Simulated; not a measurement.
Values are calculated unless marked as measured or tabulated.
Question: These are the eigenvalues of the occupied orbitals of an atom or ion with whole-number occupations (eV). Code: a radial shooting solver on a logarithmic mesh with Libxc functionals. Model: non-relativistic Kohn-Sham, LB94 model potential, spin-polarised, spherical densities, point nucleus.

1s down: -94364.05
1s up: -94363.89
2s up: -18341.75
2s down: -18340.29
2p up: -17815.18
2p down: -17814.43
3s down: -6376.301
3s up: -6375.843
3p up: -6127.027
3p down: -6126.903
3d up: -5669.331
3d down: -5667.786
4s up: -3076.875
4s down: -3071.498
4p up: -2964.210
4p down: -2958.998
4d up: -2765.074

Which element is it, and in what charge state? The configuration may be excited. Open shells, if any, are filled with parallel spins first.

Answer: Z = 88, radium, charge +50: Ra50+ in [Kr] 4d2. The list shows which subshells hold electrons but not how many an open one holds; the 1s level, -3467.8 hartree, gives Z - s = 83.3 by -(Z - s)^2/2, which with screening narrows Z to a few neighbours, and the depths of the outer levels then fix element, charge and occupations together.

Run time: the run behind this needed 0.25 s on one thread (processor not recorded).
